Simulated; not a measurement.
Results of a calculation; reference values are marked as such.
At2+, 83 electrons, occupied as [Xe] 4f14 5d10 6s1 6p3 7s1 (not the ground configuration). Level of theory: scalar-relativistic Kohn-Sham, TASK exchange with Perdew-Wang LDA correlation, spin-polarised, spherical densities, finite nucleus; open shells are filled with parallel spins first (spin-orbit coupling, left out, can overturn this in heavy ions); meta-GGA in the generalised Kohn-Sham scheme; Fermi nuclear charge, rms radius 5.5391 fm (a radial shooting solver on a logarithmic mesh with Libxc functionals).

Normalised radial functions P(r) = r R(r), r in bohr:

r,5p down,7s up
0.003367,0.0253,0.0443
0.004637,0.0417,0.0490
0.006334,0.0671,0.0504
0.008723,0.1064,0.0459
0.01201,0.1625,0.0320
0.01641,0.2322,0.0072
0.0226,0.3065,-0.0280
0.03112,0.3498,-0.0631
0.04252,0.3057,-0.0767
0.05856,0.1140,-0.0452
0.08064,-0.2081,0.0333
0.1102,-0.4670,0.1028
0.1517,-0.3663,0.0760
0.2089,0.1906,-0.0634
0.2854,0.6840,-0.1526
0.3931,0.4239,-0.0268
0.537,-0.5018,0.1867
0.7395,-1.2130,0.1725
1.018,-1.0868,-0.1302
1.391,-0.5411,-0.3490
1.916,-0.1438,-0.1720
2.639,-0.0177,0.2875
3.605,-0.0009,0.5792
4.964,0.0000,0.4829
6.836,0.0000,0.1935
9.339,0.0000,0.0350
12.86,0.0000,0.0022

5p down: eigenvalue -146.01 eV, 3 radial nodes at r = 0.0662, 0.190, 0.459 bohr, <r> = 0.895 bohr, 90 % of the charge inside 1.28 bohr. 7s up: eigenvalue -13.354 eV, 6 radial nodes at r = 0.0176, 0.0714, 0.183, 0.408, 0.903, 2.17 bohr, <r> = 4.12 bohr, 90 % of the charge inside 5.82 bohr.

Empty levels of this run are not shown, since the potential may be unsettled where no density lies.

Cost: the calculation behind this needed 0.42 s on one thread (processor not recorded).
